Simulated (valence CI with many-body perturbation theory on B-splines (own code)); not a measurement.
# Th83+: calculated level list

Computed by configuration interaction combined with many-body perturbation theory (CI+MBPT): five valence electrons over a frozen Dirac-Fock core [He], a basis of 11 s, 11 p, 10 d, 8 f, 5 g, 2 h functions for each j, with the one-electron correlation potential Σ1 (screened to all orders), the two-electron term Σ2, the three-electron term Σ3, Breit, model QED; selected single and double excitations, second order for the rest, scaled by the run's own slope (own B-spline code, finite nucleus).

No measured spectrum was set against this ion. As an estimate, large intervals hold to a few tenths of a per cent, small ones and those within an open d or f shell to about a per cent. Among the levels kept, up to 7100 cm⁻¹ of a level comes from second order outside the variational space, and about a tenth of that is noise between levels of different J, which matters for small intervals.

Levels 1 to 45 of 212, with energies above the lowest level, (2s^2 2p1/2^2 2p3/2) J=3/2. "Leading %" is the weight of the configuration and term that name the level; weights of strongly mixed levels are sums over their largest components and can fall short. In the jj column 3d3/2^4 stands for four electrons in 3d with j = 3/2. Lifetimes count E1, E2, E3, M1 and M2 decay at the calculated energies, and are blank where another channel may lead or the interval is too uncertain; long ones can be off by a factor of two.

| No. | Configuration | Term | J | E (× 10³ cm⁻¹) | Leading % | Lifetime | Leading jj | g |
| --- | --- | --- | --- | --- | --- | --- | --- | --- |
| 1 | 2s2 2p3 | 2P° | 3/2 | 0.00 | 49 |  | 2s^2 2p1/2^2 2p3/2 (100 %) | 1.287 |
| 2 | 2s2 2p3 | 4S° | 3/2 | 28530 | 56 | 2.57 ps | 2s^2 2p1/2 2p3/2^2 (100 %) | 1.418 |
| 3 | 2s2 2p3 | 2D° | 5/2 | 28703 | 100 | 14.4 ps | 2s^2 2p1/2 2p3/2^2 (100 %) | 1.141 |
| 4 | 2s2 2p3 | 2P° | 1/2 | 29307 | 100 | 4.80 ps | 2s^2 2p1/2 2p3/2^2 (100 %) | 0.586 |
| 5 | 2s 2p4 | 4P | 5/2 | 32402 | 68 | 44.7 fs | 2s 2p1/2^2 2p3/2^2 (100 %) | 1.415 |
| 6 | 2s 2p4 | 2S | 1/2 | 33544 | 66 | 13.1 fs | 2s 2p1/2^2 2p3/2^2 (100 %) | 1.945 |
| 7 | 2s 2p4 | 2P | 3/2 | 33554 | 54 | 6.83 fs | 2s 2p1/2^2 2p3/2^2 (100 %) | 1.151 |
| 8 | 2s2 2p3 | 2P° | 3/2 | 57940 | 50 | 838 fs | 2s^2 2p3/2^3 (99 %) | 1.273 |
| 9 | 2s 2p4 | 4P | 3/2 | 61259 | 87 | 13.9 fs | 2s 2p1/2 2p3/2^3 (100 %) | 1.577 |
| 10 | 2s 2p4 | 2D | 5/2 | 61610 | 68 | 14.0 fs | 2s 2p1/2 2p3/2^3 (100 %) | 1.264 |
| 11 | 2s 2p4 | 2P | 1/2 | 62382 | 66 | 5.71 fs | 2s 2p1/2 2p3/2^3 (100 %) | 1.314 |
| 12 | 2s 2p4 | 2D | 3/2 | 62416 | 57 | 5.77 fs | 2s 2p1/2 2p3/2^3 (100 %) | 0.976 |
| 13 | 2p5 | 2P° | 3/2 | 66689 | 99 | 4.66 fs | 2p1/2^2 2p3/2^3 (99 %) | 1.280 |
| 14 | 2s 2p4 | 4P | 1/2 | 91163 | 42 | 6.74 fs | 2s 2p3/2^4 (100 %) | 1.888 |
| 15 | 2p5 | 2P° | 1/2 | 95561 | 100 | 3.47 fs | 2p1/2 2p3/2^4 (100 %) | 0.586 |
| 16 | 2s2 2p2 3s | 4P | 1/2 | 104410 | 45 | 1.57 fs | 2s^2 2p1/2^2 3s (100 %) | 1.974 |
| 17 | 2s2 2p2 3p | 2P° | 1/2 | 105590 | 47 | 105 fs | 2s^2 2p1/2^2 3p1/2 (100 %) | 0.632 |
| 18 | 2s2 2p2 3p | 2P° | 3/2 | 114140 | 36 | 60.7 fs | 2s^2 2p1/2^2 3p3/2 (100 %) | 1.312 |
| 19 | 2s2 2p2 3d | 2D | 3/2 | 115050 | 44 | 1.71 fs | 2s^2 2p1/2^2 3d3/2 (100 %) | 0.775 |
| 20 | 2s2 2p2 3d | 2D | 5/2 | 117160 | 37 | 301 as | 2s^2 2p1/2^2 3d5/2 (100 %) | 1.179 |
| 21 | 2s2 2p2 3s | 4P | 3/2 | 133170 | 88 | 2.58 fs | 2s^2 2p1/2 2p3/2 3s (100 %) | 1.636 |
| 22 | 2s2 2p2 3s | 2P | 1/2 | 133280 | 67 | 1.16 fs | 2s^2 2p1/2 2p3/2 3s (100 %) | 1.278 |
| 23 | 2s2 2p2 3s | 2D | 5/2 | 133320 | 66 | 2.30 fs | 2s^2 2p1/2 2p3/2 3s (100 %) | 1.282 |
| 24 | 2s2 2p2 3s | 2D | 3/2 | 133400 | 64 | 1.22 fs | 2s^2 2p1/2 2p3/2 3s (100 %) | 0.925 |
| 25 | 2s2 2p2 3p | 4P° | 1/2 | 134330 | 49 | 166 fs | 2s^2 2p1/2 2p3/2 3p1/2 (100 %) | 1.719 |
| 26 | 2s2 2p2 3p | 4D° | 3/2 | 134370 | 54 | 140 fs | 2s^2 2p1/2 2p3/2 3p1/2 (100 %) | 1.104 |
| 27 | 2s2 2p2 3p | 2F° | 5/2 | 134460 | 51 | 113 fs | 2s^2 2p1/2 2p3/2 3p1/2 (100 %) | 1.016 |
| 28 | 2s2 2p2 3p | 2P° | 3/2 | 134980 | 43 | 77.4 fs | 2s^2 2p1/2 2p3/2 3p1/2 (99 %) | 1.280 |
| 29 | 2s 2p3 3s | 4P° | 5/2 | 136630 | 49 | 3.10 fs | 2s 2p1/2^2 2p3/2 3s (100 %) | 1.558 |
| 30 | 2s 2p3 3s | 2P° | 3/2 | 136950 | 36 | 1.33 fs | 2s 2p1/2^2 2p3/2 3s (99 %) | 1.389 |
| 31 | 2s 2p3 3s | 2P° | 1/2 | 137660 | 43 | 1.18 fs | 2s 2p1/2^2 2p3/2 3s (100 %) | 0.818 |
| 32 | 2s 2p3 3s | 2P° | 3/2 | 137770 | 40 | 2.42 fs | 2s 2p1/2^2 2p3/2 3s (100 %) | 1.358 |
| 33 | 2s 2p3 3p | 2D | 5/2 | 137900 | 27 | 817 as | 2s 2p1/2^2 2p3/2 3p1/2 (100 %) | 1.293 |
| 34 | 2s 2p3 3p | 4P | 3/2 | 137910 | 30 | 2.09 fs | 2s 2p1/2^2 2p3/2 3p1/2 (100 %) | 1.620 |
| 35 | 2s 2p3 3p | 2P | 1/2 | 138830 | 37 | 755 as | 2s 2p1/2^2 2p3/2 3p1/2 (100 %) | 1.258 |
| 36 | 2s 2p3 3p | 2D | 3/2 | 138840 | 36 | 1.14 fs | 2s 2p1/2^2 2p3/2 3p1/2 (100 %) | 0.949 |
| 37 | 2s2 2p2 3p | 4D° | 5/2 | 142790 | 52 | 58.3 fs | 2s^2 2p1/2 2p3/2 3p3/2 (100 %) | 1.394 |
| 38 | 2s2 2p2 3p | 2P° | 1/2 | 142820 | 37 | 52.5 fs | 2s^2 2p1/2 2p3/2 3p3/2 (100 %) | 1.544 |
| 39 | 2s2 2p2 3p | 2D° | 3/2 | 142870 | 53 | 50.9 fs | 2s^2 2p1/2 2p3/2 3p3/2 (100 %) | 1.086 |
| 40 | 2s2 2p2 3p | 2F° | 7/2 | 142900 | 66 | 51.2 fs | 2s^2 2p1/2 2p3/2 3p3/2 (100 %) | 1.196 |
| 41 | 2s2 2p2 3p | 4S° | 3/2 | 143150 | 34 | 64.1 fs | 2s^2 2p1/2 2p3/2 3p3/2 (100 %) | 1.412 |
| 42 | 2s2 2p2 3p | 2D° | 5/2 | 143220 | 68 | 52.8 fs | 2s^2 2p1/2 2p3/2 3p3/2 (100 %) | 1.155 |
| 43 | 2s2 2p2 3p | 2P° | 1/2 | 143480 | 88 | 38.1 fs | 2s^2 2p1/2 2p3/2 3p3/2 (100 %) | 0.589 |
| 44 | 2s2 2p2 3d | 4F | 5/2 | 143850 | 51 | 2.32 fs | 2s^2 2p1/2 2p3/2 3d3/2 (100 %) | 0.938 |
| 45 | 2s2 2p2 3d | 4F | 3/2 | 143850 | 43 | 799 as | 2s^2 2p1/2 2p3/2 3d3/2 (100 %) | 0.913 |

The ionisation energy to 2s2 2p2 3P_0 of the next ion comes out as 25360 eV (NIST: 25360 ± 190 eV (theoretical)). All 212 levels together are meant to be complete up to 179570 × 10³ cm⁻¹.

Timing: the calculation behind this needed 2.5 min on one thread of Arm Neoverse V2. The host was shared with other jobs.
